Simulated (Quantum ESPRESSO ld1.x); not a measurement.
Values are calculated unless marked as measured or tabulated.
The mendelevium ion Md96+, configuration [He] 2s2 2p1. Code: ld1.x of Quantum ESPRESSO 7.5. Model: Dirac Kohn-Sham, relativistic LDA (MacDonald-Vosko exchange, VWN5 correlation), spin-unpolarised, spherical densities, point nucleus; open shells fill j = l - 1/2 first.

Normalised radial functions P(r) = r R(r) (large component), r in bohr:

```
   r/bohr * 2s1/2, o 2p1/2, + 2p3/2 (the largest magnitude, 4.65, reaches the edge; | marks zero, & curves that meet)
 0.001151                             + o       *
 0.001585                             +  o       *
 0.002165                             |+  o        *
 0.002958                             |+   o        *
 0.004074                             | +    o       *
 0.005566                             |   +    o     *
 0.007665                             |     +     &
  0.01047                             |      * +      o
  0.01442                            *|            +       o
   0.0197                  *          |                 +      o
  0.02691         *                   |                      +   o
  0.03706   *                         |                        +o
  0.05063    *                        |                    o +
  0.06973            *                |           o    +
  0.09526                     *       |    o   +
   0.1312                           * |o +
   0.1792                             &
   0.2448                             &
   0.3372                             &
```

2s1/2: eigenvalue -40298 eV, 1 radial node at r = 0.0140 bohr, <r> = 0.0473 bohr, 90 % of the charge inside 0.0753 bohr. 2p1/2: eigenvalue -39838 eV, 0 radial nodes, <r> = 0.0375 bohr, 90 % of the charge inside 0.0642 bohr. 2p3/2 (empty): eigenvalue -33248 eV, 0 radial nodes, <r> = 0.0482 bohr, 90 % of the charge inside 0.0781 bohr.

Time and hardware: the run behind this took 0.61 s on one thread of Intel Xeon at 2.6 GHz. The host was shared, so the time is rough.
